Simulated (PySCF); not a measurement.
PySCF input (M06-L/def2-TZVPD):

```python
from pyscf import gto, scf, dft

mol = gto.M(
    atom='''
    B    -0.00000000   -0.00000000   -1.95743526
    I     0.00000000    0.00000000    0.18466370
    ''',
    basis='def2-tzvpd',
    ecp='def2-tzvp',
    charge=0,
    spin=0,
    verbose=4,
)

mf = dft.RKS(mol, xc='m06l').density_fit(auxbasis='def2-universal-jkfit')
mf.grids.level = 4
mf.conv_tol = 1e-9
mf.max_cycle = 100
mf.max_memory = 1500
mf.kernel()
if not mf.converged:
    mf = mf.newton()
    mf.kernel(mf.make_rdm1())
mf.analyze()
```

Output:

```
ECP def2-tzvp not found for  B
PySCF version 2.14.0

[INPUT] verbose = 4
[INPUT] num. atoms = 2
[INPUT] num. electrons = 30
[INPUT] charge = 0
[INPUT] spin (= nelec alpha-beta = 2S) = 0
[INPUT] symmetry False subgroup None
[INPUT] Mole.unit = angstrom
[INPUT] Symbol           X                Y                Z      unit          X                Y                Z       unit  Magmom
[INPUT]  1 B      0.000000000000   0.000000000000  -1.957435260000 AA    0.000000000000   0.000000000000  -3.699016547967 Bohr   0.0
[INPUT]  2 I      0.000000000000   0.000000000000   0.184663700000 AA    0.000000000000   0.000000000000   0.348963818149 Bohr   0.0

nuclear repulsion = 30.8795964146306
number of shells = 32
number of NR pGTOs = 156
number of NR cGTOs = 96
basis = def2-tzvpd
ecp = def2-tzvp

******** <class 'pyscf.df.df_jk.DFRKS'> ********
method = DFRKS
initial guess = minao
damping factor = 0
level_shift factor = 0
DIIS = <class 'pyscf.scf.diis.CDIIS'>
diis_start_cycle = 1
diis_space = 8
diis_damp = 0
SCF conv_tol = 1e-09
SCF conv_tol_grad = None
SCF max_cycles = 100
direct_scf = False
XC library pyscf.dft.libxc version 7.1.2
    S. Lehtola, C. Steigemann, M. J. T. Oliveira, and M. A. L. Marques,  SoftwareX 7, 1–5 (2018)
XC functionals = m06l
    Y. Zhao and D. G. Truhlar,  J. Chem. Phys. 125, 194101 (2006)
    Y. Zhao and D. G. Truhlar,  J. Chem. Phys. 125, 194101 (2006)
    Y. Zhao and D. G. Truhlar,  Theor. Chem. Acc. 120, 215 (2008)
radial grids:
    Treutler-Ahlrichs [JCP 102, 346 (1995); DOI:10.1063/1.469408] (M4) radial grids

becke partition: Becke, JCP 88, 2547 (1988); DOI:10.1063/1.454033
pruning grids: <function nwchem_prune>
grids dens level: 4
symmetrized grids: False
atomic radii adjust function: <function treutler_atomic_radii_adjust>
small_rho_cutoff = 0
Set gradient conv threshold to 3.16228e-05
Initial guess from minao.
tot grids = 59696
init E= -280.450853054446
  HOMO = -0.66964147328089  LUMO = -0.514226785096667  gap/eV = 4.22905
cycle= 1 E= -320.309738524922  delta_E= -39.9  |g|= 3.49  |ddm|= 20.1
  HOMO = -0.0467734355802891  LUMO = -0.000746413313372329  gap/eV = 1.25246
cycle= 2 E= -312.655537751711  delta_E= 7.65  |g|= 5.37  |ddm|=   18
  HOMO = -0.0918391483036567  LUMO = -0.0422776426291422  gap/eV = 1.34864
cycle= 3 E= -321.154693521951  delta_E= -8.5  |g|= 1.59  |ddm|= 17.6
  HOMO = -0.373363506965198  LUMO = -0.222892055606832  gap/eV = 4.09454
cycle= 4 E= -319.417658604314  delta_E= 1.74  |g|= 2.93  |ddm|= 7.78
  HOMO = -0.277187531317363  LUMO = -0.168827084566419  gap/eV = 2.94864
cycle= 5 E= -322.443789200868  delta_E= -3.03  |g|= 0.798  |ddm|= 2.07
  HOMO = -0.266554990254935  LUMO = -0.152788098888653  gap/eV = 3.09575
cycle= 6 E= -322.494874931395  delta_E= -0.0511  |g|= 0.608  |ddm|= 0.97
  HOMO = -0.241878545926512  LUMO = -0.130294676663043  gap/eV = 3.03635
cycle= 7 E= -322.620170988475  delta_E= -0.125  |g|= 0.22  |ddm|= 0.506
  HOMO = -0.222967672388819  LUMO = -0.105461812196226  gap/eV = 3.19750
cycle= 8 E= -322.639123964652  delta_E= -0.019  |g|= 0.0344  |ddm|= 0.528
  HOMO = -0.224531498511569  LUMO = -0.106026805410488  gap/eV = 3.22468
cycle= 9 E= -322.639576036509  delta_E= -0.000452  |g|= 0.00524  |ddm|= 0.0956
  HOMO = -0.224126655150945  LUMO = -0.105527487879885  gap/eV = 3.22725
cycle= 10 E= -322.639584764189  delta_E= -8.73e-06  |g|= 0.00152  |ddm|= 0.0129
  HOMO = -0.224404623574358  LUMO = -0.105785151339695  gap/eV = 3.22780
cycle= 11 E= -322.639585643444  delta_E= -8.79e-07  |g|= 0.000251  |ddm|= 0.00524
  HOMO = -0.224432341260679  LUMO = -0.10580849164417  gap/eV = 3.22792
cycle= 12 E= -322.639585659813  delta_E= -1.64e-08  |g|= 8.54e-05  |ddm|= 0.0014
  HOMO = -0.224430454009789  LUMO = -0.105806482054357  gap/eV = 3.22792
cycle= 13 E= -322.63958566327  delta_E= -3.46e-09  |g|= 1.7e-05  |ddm|= 0.000626
  HOMO = -0.224435070809446  LUMO = -0.10581051472402  gap/eV = 3.22794
cycle= 14 E= -322.639585663429  delta_E= -1.59e-10  |g|= 2.62e-06  |ddm|= 0.000153
  HOMO = -0.224434232998074  LUMO = -0.105809920514472  gap/eV = 3.22793
Extra cycle  E= -322.639585663428  delta_E= 1.08e-12  |g|= 3.42e-06  |ddm|= 2.74e-05
converged SCF energy = -322.639585663428
**** SCF Summaries ****
Total Energy =                        -322.639585663428250
Nuclear Repulsion Energy =              30.879596414630630
One-electron Energy =                 -611.480031351208140
Two-electron Energy =                  257.960849273149279
Two-electron Coulomb Energy =          284.290214907685368
DFT Exchange-Correlation Energy =      -26.329365634536067
HOMO-LUMO gap [eV] =                     3.227931958348381
**** MO energy ****
MO #1   energy= -6.78333014431819  occ= 2
MO #2   energy= -6.74183667825602  occ= 2
MO #3   energy= -4.81417757617661  occ= 2
MO #4   energy= -4.81184733482815  occ= 2
MO #5   energy= -4.81184733482814  occ= 2
MO #6   energy= -1.88842953732313  occ= 2
MO #7   energy= -1.88761265664839  occ= 2
MO #8   energy= -1.88761265664838  occ= 2
MO #9   energy= -1.88581438648524  occ= 2
MO #10  energy= -1.88581435038721  occ= 2
MO #11  energy= -0.681675047698052 occ= 2
MO #12  energy= -0.411833845145188 occ= 2
MO #13  energy= -0.278748242932415 occ= 2
MO #14  energy= -0.278748242932413 occ= 2
MO #15  energy= -0.224434232998074 occ= 2
MO #16  energy= -0.105809920514472 occ= 0
MO #17  energy= -0.105809920514459 occ= 0
MO #18  energy= -0.0105676025870851 occ= 0
MO #19  energy= 0.00953141034096916 occ= 0
MO #20  energy= 0.0271183349288057 occ= 0
MO #21  energy= 0.0271183349288192 occ= 0
MO #22  energy= 0.044670645513432  occ= 0
MO #23  energy= 0.0683110875096409 occ= 0
MO #24  energy= 0.0831068310640746 occ= 0
MO #25  energy= 0.0831072332021463 occ= 0
MO #26  energy= 0.129618789459407  occ= 0
MO #27  energy= 0.129618789459409  occ= 0
MO #28  energy= 0.152526612486281  occ= 0
MO #29  energy= 0.152526612486285  occ= 0
MO #30  energy= 0.161630510592564  occ= 0
MO #31  energy= 0.173059253041456  occ= 0
MO #32  energy= 0.173059790936185  occ= 0
MO #33  energy= 0.177131145506076  occ= 0
MO #34  energy= 0.220122996254543  occ= 0
MO #35  energy= 0.227919401876951  occ= 0
MO #36  energy= 0.227919401876967  occ= 0
MO #37  energy= 0.269937935334897  occ= 0
MO #38  energy= 0.331854087106658  occ= 0
MO #39  energy= 0.3318547903073    occ= 0
MO #40  energy= 0.33205414835666   occ= 0
MO #41  energy= 0.332054148356685  occ= 0
MO #42  energy= 0.349070904443055  occ= 0
MO #43  energy= 0.349070904443065  occ= 0
MO #44  energy= 0.368295631538175  occ= 0
MO #45  energy= 0.440632998279641  occ= 0
MO #46  energy= 0.513619279132464  occ= 0
MO #47  energy= 0.513623705712857  occ= 0
MO #48  energy= 0.552343491211004  occ= 0
MO #49  energy= 0.552343491211016  occ= 0
MO #50  energy= 0.632091377785746  occ= 0
MO #51  energy= 0.79143308395346   occ= 0
MO #52  energy= 0.83287052241409   occ= 0
MO #53  energy= 0.832870522414094  occ= 0
MO #54  energy= 0.846298675404323  occ= 0
MO #55  energy= 0.846303280799261  occ= 0
MO #56  energy= 0.898858746934441  occ= 0
MO #57  energy= 0.898858746934451  occ= 0
MO #58  energy= 0.9309403825269    occ= 0
MO #59  energy= 1.0336393528034    occ= 0
MO #60  energy= 1.03363935280342   occ= 0
MO #61  energy= 1.05300911432393   occ= 0
MO #62  energy= 1.2068973009861    occ= 0
MO #63  energy= 1.2875901753424    occ= 0
MO #64  energy= 1.28759017534247   occ= 0
MO #65  energy= 1.42258517262135   occ= 0
MO #66  energy= 1.45885289770111   occ= 0
MO #67  energy= 1.4588597660788    occ= 0
MO #68  energy= 1.47424110493126   occ= 0
MO #69  energy= 1.47424110493129   occ= 0
MO #70  energy= 1.54783902327221   occ= 0
MO #71  energy= 1.76821636774409   occ= 0
MO #72  energy= 1.76821636774409   occ= 0
MO #73  energy= 1.78884298938741   occ= 0
MO #74  energy= 1.78884439668861   occ= 0
MO #75  energy= 1.85100879360811   occ= 0
MO #76  energy= 1.85100879360812   occ= 0
MO #77  energy= 1.91015665584654   occ= 0
MO #78  energy= 1.91016532752862   occ= 0
MO #79  energy= 2.04398734496902   occ= 0
MO #80  energy= 2.13751144163026   occ= 0
MO #81  energy= 2.13751144163027   occ= 0
MO #82  energy= 2.59175569075198   occ= 0
MO #83  energy= 2.97418339968497   occ= 0
MO #84  energy= 2.97418339968498   occ= 0
MO #85  energy= 3.01090085666297   occ= 0
MO #86  energy= 3.01090638986758   occ= 0
MO #87  energy= 3.19992697763717   occ= 0
MO #88  energy= 3.19992697763718   occ= 0
MO #89  energy= 3.41195573484302   occ= 0
MO #90  energy= 4.46570721431821   occ= 0
MO #91  energy= 13.4948539111368   occ= 0
MO #92  energy= 34.7542054787095   occ= 0
MO #93  energy= 34.7542054787096   occ= 0
MO #94  energy= 34.9520697958824   occ= 0
MO #95  energy= 43.3011195366696   occ= 0
MO #96  energy= 116.386284795462   occ= 0

WARN: Weak orthogonality for localized orbitals 2.143484364895737e-08

 ** Mulliken pop on meta-lowdin orthogonal AOs  **
 ** Mulliken pop  **
pop of  0 B 1s            1.99986
pop of  0 B 2s            1.96523
pop of  0 B 3s            0.04976
pop of  0 B 4s            0.01017
pop of  0 B 5s            0.02089
pop of  0 B 6s            0.00235
pop of  0 B 2px           0.37033
pop of  0 B 2py           0.37033
pop of  0 B 2pz           1.20492
pop of  0 B 3px           0.04422
pop of  0 B 3py           0.04422
pop of  0 B 3pz           0.04716
pop of  0 B 4px           0.00678
pop of  0 B 4py           0.00678
pop of  0 B 4pz           0.06107
pop of  0 B 3dxy          0.00000
pop of  0 B 3dyz          0.07460
pop of  0 B 3dz^2         0.10779
pop of  0 B 3dxz          0.07460
pop of  0 B 3dx2-y2       0.00009
pop of  0 B 4dxy          0.00000
pop of  0 B 4dyz          0.04517
pop of  0 B 4dz^2         0.01807
pop of  0 B 4dxz          0.04517
pop of  0 B 4dx2-y2       0.00022
pop of  0 B 5dxy          0.00004
pop of  0 B 5dyz          0.07420
pop of  0 B 5dz^2         0.03229
pop of  0 B 5dxz          0.07420
pop of  0 B 5dx2-y2       0.00161
pop of  0 B 4f-3          0.00000
pop of  0 B 4f-2          0.00000
pop of  0 B 4f-1          0.01432
pop of  0 B 4f+0          0.02460
pop of  0 B 4f+1          0.01432
pop of  0 B 4f+2          0.00001
pop of  0 B 4f+3          0.00000
pop of  1 I 4s            1.77173
pop of  1 I 5s            1.90837
pop of  1 I 6s            0.07796
pop of  1 I 7s            0.02915
pop of  1 I 8s            0.00863
pop of  1 I 9s            0.00154
pop of  1 I 10s           0.07041
pop of  1 I 4px           0.02184
pop of  1 I 4py           0.33293
pop of  1 I 4pz           0.33293
pop of  1 I 5px           1.64386
pop of  1 I 5py           1.69006
pop of  1 I 5pz           1.69006
pop of  1 I 6px           0.16266
pop of  1 I 6py           1.32708
pop of  1 I 6pz           1.32708
pop of  1 I 7px           0.47409
pop of  1 I 7py           0.01730
pop of  1 I 7pz           0.01730
pop of  1 I 8px           0.12527
pop of  1 I 8py           0.00517
pop of  1 I 8pz           0.00517
pop of  1 I 9px           0.11755
pop of  1 I 9py           0.00105
pop of  1 I 9pz           0.00105
pop of  1 I 4dxy          1.41052
pop of  1 I 4dyz          1.41186
pop of  1 I 4dz^2         1.41052
pop of  1 I 4dxz          1.41094
pop of  1 I 4dx2-y2       1.99421
pop of  1 I 5dxy          0.22151
pop of  1 I 5dyz          0.22256
pop of  1 I 5dz^2         0.22151
pop of  1 I 5dxz          0.24133
pop of  1 I 5dx2-y2       0.00258
pop of  1 I 6dxy          0.17746
pop of  1 I 6dyz          0.20608
pop of  1 I 6dz^2         0.17746
pop of  1 I 6dxz          0.17950
pop of  1 I 6dx2-y2       0.00300
pop of  1 I 7dxy          0.18710
pop of  1 I 7dyz          0.19909
pop of  1 I 7dz^2         0.18710
pop of  1 I 7dxz          0.16631
pop of  1 I 7dx2-y2       0.00016
pop of  1 I 4f-3          0.00000
pop of  1 I 4f-2          0.00000
pop of  1 I 4f-1          0.00002
pop of  1 I 4f+0          0.00024
pop of  1 I 4f+1          0.00002
pop of  1 I 4f+2          0.00000
pop of  1 I 4f+3          0.00000
pop of  1 I 5f-3          0.00000
pop of  1 I 5f-2          0.00000
pop of  1 I 5f-1          0.00018
pop of  1 I 5f+0          0.00296
pop of  1 I 5f+1          0.00018
pop of  1 I 5f+2          0.00000
pop of  1 I 5f+3          0.00000
 ** Mulliken atomic charges  **
charge of    0B =     -1.80533
charge of    1I =      1.80533
Dipole moment(X, Y, Z, Debye):  0.00000, -0.00000,  1.70801
```

The populations and the charges of ∓1.805 e printed by `analyze()` are taken on meta-Löwdin orbitals and are an artefact of that analysis here: iodine's filled 4p shell comes out nearly empty. Plain Mulliken charges from the same density are −0.037 e on B and +0.037 e on I. The total energy, orbital energies and dipole do not depend on the population analysis.
